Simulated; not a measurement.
Input file:

```yaml
crystal:
  periodic: [false, false, false]
  atoms:
    - { symbol: B, position_ang: [-0.9711, 1.1656, 1.4371] }
    - { symbol: Si, position_ang: [-0.8251, 0.9503, -0.4875] }
    - { symbol: Si, position_ang: [0.832, -0.4576, -0.8846] }
    - { symbol: "N", position_ang: [0.5901, -2.0182, -0.0906] }
    - { symbol: F, position_ang: [2.2913, 0.1763, -0.2548] }
    - { symbol: H, position_ang: [-0.2986, 0.6662, 2.173] }
    - { symbol: H, position_ang: [-1.8356, 1.9286, 1.8436] }
    - { symbol: H, position_ang: [-2.0255, 0.4099, -1.0439] }
    - { symbol: H, position_ang: [-0.531, 2.2616, -1.0864] }
    - { symbol: H, position_ang: [-0.10172, -2.16853, -0.85243] }
    - { symbol: H, position_ang: [1.3361, -2.6396, -0.2339] }
    - { symbol: H, position_ang: [0.4957, -1.8426, 0.9582] }
basis:
  gaussian: { orbitals: cc-pVDZ }
hamiltonian:
  xc: hf
relax:
  f_tol: 0.02
  max_steps: 50
```

Launched with:

```bash
$ dft run input.yaml --threads 2 --pin off --max-ram 3072MiB --backend cpu --events-out ev --progress --plain --runs-dir out
```

Hardware: 2 threads of Intel(R) Xeon(R) CPU @ 2.60GHz (Ice Lake), on a shared host.

Task: Roughly how long does this run take, and how much memory?

Result: 61 s, with a peak of 0.27 GiB, for 29 ionic steps.
